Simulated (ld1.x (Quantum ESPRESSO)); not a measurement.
What one change does to a pseudopotential (fermium (Fm), TM)

ld1.x (Quantum ESPRESSO) 7.5 input, shortened:

```
&input
   title='Fm', zed=100., rel=1, dft='PW91', iswitch=3,
   config='[Rn] 5f11 6d1 7s2 7p0'
 /
 &inputp
   pseudotype=2, tm=.true., lloc=-2, rcloc=2.65,
   nlcc=.true., new_core_ps=.true., rcore=1.00
 /
4
7S  1  0   2.00   0.00  2.55  2.55  0.0
7P  2  1   0.00   0.00  4.20  4.20  0.0
6D  3  2   1.00   0.00  3.20  3.20  0.0
5F  4  3  11.00   0.00  1.25  1.25  0.0
 &test
   configts(1)='5f11 6d1 7s2 7p0'
 /
```

All-electron outer shells of the reference configuration (PW91, scalar-relativistic, ld1.x):

| shell | level (eV) | outermost node (bohr) | outermost maximum (bohr) |
| --- | --- | --- | --- |
| 6s | -64.38 | 0.66 | 1.13 |
| 6p | -28.25 | 0.76 | 1.38 |
| 5f | -9.77 | 0.37 | 0.81 |
| 7s | -4.93 | 1.48 | 3.03 |
| 6d | -1.65 | 0.90 | 2.16 |
| 7p | -1.15 | 1.94 | 4.63 |

Change: wave 7s (bound): rc 2.55 bohr becomes 7s (bound): rc 1.68 bohr.

Cutoffs: the cutoffs (Ry, on a coarse ladder) from which the occupation-weighted sum of valence levels, in a spherical-Bessel basis at the reference potential, stays within 10 and 1 mRy of its value at 400 Ry; they do not see the model core or the augmentation charge, which bear on the density cutoff. Errors are all-electron minus pseudo energies relative to the spin-unpolarised reference configuration.

**Question.** Predict the effect on cutoff, ghosts and configuration errors.

**Answer.** A bound ghost appears in s, which as a rule spoils a file; the number of tests that count goes from 7 to 5; of the 5 tests that both files solve, the error grows in 3 and shrinks in 2 by more than 15 % and 0.3 meV (median size 606.3 → 449.7 meV).

```tsv
quantity	base	changed
cutoff, loose	180 Ry	230 Ry
cutoff, tight	260 Ry	over 300 Ry
loose cutoff by channel (10 mRy a level)	s 6 Ry, d 10 Ry, f 160 Ry	s 200 Ry, d 10 Ry, f 160 Ry
bound ghosts	none	s
tests counted (converged, no solver errors)	7 of 7	5 of 7
error for 5f12 6d0 7s0 7p0, meV [ΔE 13.09 eV]	-738	-524
error for 5f11 6d0 7s2 7p0, meV [ΔE 4.87 eV]	-5.6	-49
error for 5f10 6d0 7s0 7p0, meV [ΔE 83.54 eV]	-1970	-2679
error for 5f11 6d0 7s0 7p0, meV [ΔE 40.34 eV]	-275	-450
error for 5f12 6d0 7s0 7p2, meV [ΔE 0.79 eV]	-606	-409
s: phases at 4.54 bohr within 0.05 rad from the reference energy up to (Ry; the scan ends near 5)	0.3	0.4
p: phases at 4.54 bohr within 0.05 rad from the reference energy up to (Ry; the scan ends near 5)	n/a	n/a
d: phases at 4.54 bohr within 0.05 rad from the reference energy up to (Ry; the scan ends near 5)	3.2	3.2
f: phases at 4.54 bohr within 0.05 rad from the reference energy up to (Ry; the scan ends near 5)	0.5	0.5
```

Base: These tests converged, but a pseudo level misses the all-electron one widely, so the file describes the atom poorly there or has found another state: 5f12 6d0 7s2 7p0: 5f by 1.1 eV; 5f10 6d0 7s0 7p0: empty 7p by 4.5 eV (a node warning on the way). Changed file: Tests not counted: 5f12 6d0 7s2 7p0 (solver errors, printed error -1816 eV); 5f12 6d0 7s1 7p0 (solver errors, printed error -1654 eV). These tests converged, but a pseudo level misses the all-electron one widely, so the file describes the atom poorly there or has found another state: 5f10 6d0 7s0 7p0: 5f by 3.6 eV. A true bound ghost makes a file unfit for plane-wave use even where its test errors are small: the radial tests pick states by their node count and pass the ghost by. Where a test does run into it, the solver fails or the error is huge.

Time and hardware: of two timed runs behind this, the shorter needed 2 s of wall time and the longer 2.7 s, on one thread (processor not recorded).
